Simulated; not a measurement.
Cost and result for the atomization energy of `C/C=C/C(=O)OCC` (18 atoms, 17 bonds).

Z-matrix (Å, degrees):
```
C
C 1 1.484
H 1 1.095 2 110.6
H 1 1.091 2 111.9 3 121.2
H 1 1.095 2 110.6 3 -117.5
C 2 1.330 1 124.7 3 -121.2
H 2 1.087 1 117.1 3 58.8
C 6 1.471 2 124.6 1 -179.9
H 6 1.085 2 121.6 1 -0.1
O 8 1.206 6 123.1 2 179.2
O 8 1.342 6 113.3 2 -1.0
C 11 1.431 8 116.3 6 179.1
C 12 1.509 11 111.5 8 -84.3
H 12 1.091 11 104.6 8 155.3
H 12 1.091 11 108.9 8 38.6
H 13 1.091 12 110.7 11 64.6
H 13 1.093 12 109.8 11 -176.0
H 13 1.092 12 110.8 11 -56.4
```

The species carries charge 0 and has multiplicity 1. All single points use the PBE0-D4/def2-TZVP geometry. It is one conformer, not always the lowest. Program: an electronic-structure code. All runs use 2 threads of an AMD EPYC 7R13 on a shared host and a share of an NVIDIA H100 80 GB. Times are those of one run each, without the atoms' runs, and a repeat can differ threefold. Electronic energies, without spin–orbit coupling; frozen cores. CCSD(T)/CBS adds CCSD(T) − MP2 in def2-TZVPP to the MP2 limit, and its time is that of the two runs behind it. T1 = 0.014. HSE06 is the plane-wave form, built on full-range PBE exchange.

CCSD(T)/CBS is a level of theory with its own doubt, some kJ/mol a heavy atom from the limit and from the frozen cores, so smaller differences don't rank the functionals.

```tsv
level	functions	wall time
LDA (SPW92)/def2-TZVPP	388	4 s
BHLYP-D4/def2-TZVPP	388	4.3 s
CCSD(T)/def2-SVP	162	4.5 s
r2SCANh-D4/def2-TZVPP	388	5 s
BLYP-D4/def2-TZVPP	388	6 s
HSE06-D4/def2-TZVPP	388	6 s
B2PLYP/def2-TZVPP	388	6.5 s
ωB97M-V/def2-TZVPP (with forces)	388	7 s
B97M-V/def2-TZVPP	388	8 s
PBE-D4/def2-TZVPP (with forces)	388	8.5 s
MP2/def2-QZVPP	756	11 s
CCSD(T)/def2-TZVPP	388	18 s
CCSD(T)/CBS(def2)	–	29 s
```

What atomization energy does each give, and how far from CCSD(T)/CBS? (Estimate.)

The calculation gave: 
| level | atomization (kcal/mol) | difference from CCSD(T)/CBS | per bond |
| --- | --- | --- | --- |
| LDA (SPW92)/def2-TZVPP | 2115.5 | 287.9 | 16.9 |
| BHLYP-D4/def2-TZVPP | 1771.3 | -56.3 | -3.3 |
| CCSD(T)/def2-SVP | 1757.6 | -70.0 | -4.1 |
| r2SCANh-D4/def2-TZVPP | 1826.9 | -0.7 | 0.0 |
| BLYP-D4/def2-TZVPP | 1834.1 | 6.5 | 0.4 |
| HSE06-D4/def2-TZVPP | 1847.3 | 19.7 | 1.2 |
| B2PLYP/def2-TZVPP | 1814.7 | -12.9 | -0.8 |
| ωB97M-V/def2-TZVPP (with forces) | 1835.4 | 7.8 | 0.5 |
| B97M-V/def2-TZVPP | 1834.4 | 6.8 | 0.4 |
| PBE-D4/def2-TZVPP (with forces) | 1885.3 | 57.7 | 3.4 |
| MP2/def2-QZVPP | 1846.5 | 18.9 | 1.1 |
| CCSD(T)/def2-TZVPP | 1784.9 | -42.7 | -2.5 |
| CCSD(T)/CBS(def2) | 1827.6 | 0.0 | 0.0 |

From r2SCAN to r2SCAN0 (25 % exact exchange), in def2-TZVPP and without D4, the atomization energy moves by −31.4 kcal/mol: exact exchange takes away binding that semilocal exchange gives to molecules. In def2-TZVPP, CCSD(T) changes the Hartree–Fock value by +449.7 kcal/mol (the triples alone add +29.8 kcal/mol) and MP2 changes it by +486.2 kcal/mol; breaking electron pairs costs correlation energy, which Hartree–Fock lacks. Leaving LDA and LC-ωPBE aside and taking each functional with its dispersion term where it has one, the values spread over 114.0 kcal/mol, from BHLYP-D4 to PBE-D4. LDA lies +238.7 kcal/mol from PBE without D4, its usual overbinding.
